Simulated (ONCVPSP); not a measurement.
## Varying the ONCV potential for uranium

Base potential:

| Item | Value |
| --- | --- |
| Element | uranium |
| Generator | ONCVPSP 4.0.1 |
| Type | optimised norm-conserving Vanderbilt (ONCV) |
| Functional | LDA (Perdew-Zunger) |
| Relativity | scalar-relativistic |
| Frozen core | [Xe] 4f14 5d10 |
| Valence charge | 14 |
| Reference configuration | 5f3 6s2 6p6 6d1 7s2 |
| Partial waves | 6s+7s: rc 2.60 bohr, ncon 5, nbas 8, qcut 5 1/bohr, 2 projectors; 6p: rc 2.55 bohr, ncon 3, nbas 7, qcut 6 1/bohr, 2 projectors, debl 0.6 Ha; 6d: rc 4.00 bohr, ncon 4, nbas 8, qcut 3.2 1/bohr, 2 projectors, debl 0.8 Ha; 5f: rc 2.05 bohr, ncon 5, nbas 9, qcut 9.8 1/bohr, 2 projectors, debl 1.4 Ha |
| Local potential | polynomial inside 1.35 bohr (lpopt 5, dvloc0 0 Ha) |
| Core correction | Teter function, fcfact 3.5, rcfact 1.3 |

In the p channel the program set the typed energies aside and used -0.859, 0.250 Ha.

Cutoffs, loose and tight: the cutoffs (Ha) at which the residual kinetic energy of the hardest occupied pseudo-wave falls to 1 and 0.1 mHa per electron. They do not see the model core or the augmentation charge, which bear on the density cutoff. Test errors are all-electron minus pseudo excitation energies from the reference, over the configurations 5f3 6s2 6p6 6d1 7s1; 5f3 6s2 6p6 6d1 7s0; 5f3 6s2 6p6 6d0 7s0; 5f3 6s2 6p6 6d1 7s0 7p1. A dash means not determined; rows that change the core or the reference have their own tests. The largest error is taken over the tests solved by every variant that gives reliable tests at all: 5f3 6s2 6p6 6d1 7s0; 5f3 6s2 6p6 6d1 7s0 7p1; 5f3 6s2 6p6 6d1 7s1.

A true bound ghost makes a file unfit for plane-wave use even where its test errors are small: the radial tests pick states by their node count and pass the ghost by.

```csv
change,outcome,"cutoff, loose","cutoff, tight",bound ghosts,GHOST(+) flags above zero,largest test error (meV)
base,"generated, projector energies reset by the program",34 Ha,39 Ha,s,"p, d",-15
"local potential polynomial inside 1.35 bohr (lpopt 5, dvloc0 2 Ha)","generated, projector energies reset by the program",34 Ha,39 Ha,s,"p, d",-17
"local potential polynomial inside 1.35 bohr (lpopt 5, dvloc0 3 Ha)","generated, projector energies reset by the program",34 Ha,39 Ha,s,"p, d",-15
"local potential polynomial inside 1.35 bohr (lpopt 5, dvloc0 5 Ha)","generated, projector energies reset by the program",34 Ha,39 Ha,none,"s, p, d",-15
"local potential polynomial inside 1.35 bohr (lpopt 5, dvloc0 7.5 Ha)","generated, projector energies reset by the program",34 Ha,39 Ha,none,s,-15
"local potential polynomial inside 1.35 bohr (lpopt 5, dvloc0 9.5 Ha)","generated, projector energies reset by the program",34 Ha,39 Ha,none,s,-15
```

Problem. What comes out with this change to the base: local potential polynomial inside 1.35 bohr (lpopt 5, dvloc0 -1.5 Ha)?

Solution. outcome: generated, projector energies reset by the program; cutoff, loose: 34 Ha; cutoff, tight: 39 Ha; bound ghosts: s, d; GHOST(+) flags above zero: p; largest test error (meV): -16.

Reading the sweep of the dvloc0 (base included, trends over the rows without a ghost): Bound ghosts are found at -1.5, 0, 2, 3 Ha.

Timing: 7 timed runs behind this needed 4.4 to 4.5 s of wall time each (median 4.4 s), on one thread (processor not recorded).
